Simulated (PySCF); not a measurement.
Job file and geometry (Å, from GFN2-xTB) of an NMR shielding run on `InChI=1S/C7H13BFN/c1-2-4-8-10-5-3-7(9)6-10/h3,5,7-8H,2,4,6H2,1H3/t7-/m1/s1`, PySCF, GIAO PBE0/pcSseg-1 NMR shielding, non-relativistic, gas phase; density fitting, a coarse starting grid and PySCF grid level 2 are the driver's defaults:

```
$ OMP_NUM_THREADS=1 python probes_run.py task.json out

{"job": {"kind": "nmr", "xc": "PBE0", "basis": "pcSseg-1"}, "charge": 0, "multiplicity": 1}
C      3.777637     0.547717    -0.252633
C      2.705220    -0.486869     0.070678
C      1.291933     0.082407    -0.074734
B      0.120499    -0.937567     0.246649
N     -1.206637    -0.524478     0.119137
C     -2.337045    -1.285430     0.358362
C     -3.480235    -0.633042     0.156983
C     -3.184852     0.780805    -0.238235
F     -3.649350     1.680326     0.716757
C     -1.648950     0.804955    -0.294498
H      3.670530     0.903480    -1.275817
H      3.698571     1.403077     0.416022
H      4.771742     0.119412    -0.143358
H      2.818736    -1.344702    -0.595429
H      2.846226    -0.844878     1.092371
H      1.181665     0.469030    -1.093715
H      1.208200     0.960224     0.574678
H      0.318372    -2.042116     0.583917
H     -2.212708    -2.307820     0.665668
H     -4.476920    -1.003175     0.287335
H     -3.666728     1.094819    -1.171790
H     -1.286608     1.024263    -1.301109
H     -1.264051     1.566547     0.388100
```

Problem. What does the program print?

Solution. 
```
coarse grid: 18896 points
cycle   1  E = -453.3082678656  dE =  1.294e+00  |g| = 6.242e-01  |ddm| = 4.150e+00
cycle   2  E = -453.2741836017  dE =  3.408e-02  |g| = 8.025e-01  |ddm| = 1.142e+00
cycle   3  E = -453.3921845715  dE = -1.180e-01  |g| = 9.338e-02  |ddm| = 6.640e-01
cycle   4  E = -453.3936404425  dE = -1.456e-03  |g| = 3.939e-02  |ddm| = 1.065e-01
cycle   5  E = -453.3939567015  dE = -3.163e-04  |g| = 1.237e-02  |ddm| = 4.139e-02
cycle   6  E = -453.3939870325  dE = -3.033e-05  |g| = 4.587e-03  |ddm| = 1.123e-02
cycle   7  E = -453.3939913107  dE = -4.278e-06  |g| = 9.461e-04  |ddm| = 3.812e-03
final grid: 182096 points
cycle   8  E = -453.4584109518  dE = -6.628e-05  |g| = 1.080e-02  |ddm| = 3.999e-02
cycle   9  E = -453.4583971625  dE =  1.379e-05  |g| = 1.378e-02  |ddm| = 2.042e-02
cycle  10  E = -453.4584397057  dE = -4.254e-05  |g| = 1.516e-03  |ddm| = 1.094e-02
cycle  11  E = -453.4584401146  dE = -4.089e-07  |g| = 3.232e-04  |ddm| = 1.344e-03
cycle  12  E = -453.4584401332  dE = -1.856e-08  |g| = 8.965e-05  |ddm| = 2.950e-04
cycle  13  E = -453.4584401352  dE = -1.984e-09  |g| = 2.356e-05  |ddm| = 9.365e-05
cycle  14  E = -453.4584401353  dE = -1.014e-10  |g| = 9.524e-06  |ddm| = 2.644e-05
converged SCF energy = -453.4584401353

GIAO shielding tensors (ppm)
atom      isotropic    diamagn.    paramagn.     s11        s22        s33       span
  0 C      166.350     244.688     -78.338    152.599    159.563    186.887     34.288
  1 C      161.604     245.325     -83.721    150.159    163.804    170.850     20.690
  2 C      160.228     257.129     -96.900    146.796    156.063    177.826     31.030
  3 B       56.815     197.061    -140.245     15.966     48.089    106.391     90.425
  4 N       86.075     323.775    -237.701    -25.612    117.643    166.193    191.804
  5 C       33.573     246.566    -212.993    -65.392     55.914    110.197    175.589
  6 C       72.328     260.653    -188.325    -20.577     95.045    142.516    163.093
  7 C       88.115     246.710    -158.595     51.787     82.328    130.229     78.442
  8 F      343.839     471.977    -128.138    288.715    351.693    391.108    102.393
  9 C      129.342     246.434    -117.092    105.302    128.073    154.650     49.348
 10 H       30.797      28.931       1.867     27.045     29.093     36.255      9.210
 11 H       30.767      28.923       1.844     27.017     29.064     36.220      9.203
 12 H       30.370      25.827       4.544     25.617     27.657     37.837     12.220
 13 H       30.143      31.120      -0.977     25.208     29.528     35.692     10.484
 14 H       30.109      31.138      -1.029     25.181     29.486     35.661     10.481
 15 H       30.969      36.729      -5.760     25.837     32.167     34.903      9.067
 16 H       30.924      36.656      -5.732     25.769     32.108     34.895      9.126
 17 H       26.393      33.700      -7.308     24.673     24.886     29.618      4.945
 18 H       24.932      29.705      -4.773     23.025     24.765     27.005      3.980
 19 H       26.149      30.151      -4.002     24.463     26.241     27.742      3.280
 20 H       25.544      29.079      -3.535     22.361     25.735     28.538      6.177
 21 H       27.881      32.488      -4.607     22.710     29.241     31.691      8.982
 22 H       27.860      32.058      -4.198     23.079     29.460     31.039      7.959
```

Size and cost of the density-fitted run: 235 basis functions, 110 s wall time on 1 thread of an Arm Neoverse N1, shared host; peak memory 1.1 GiB.
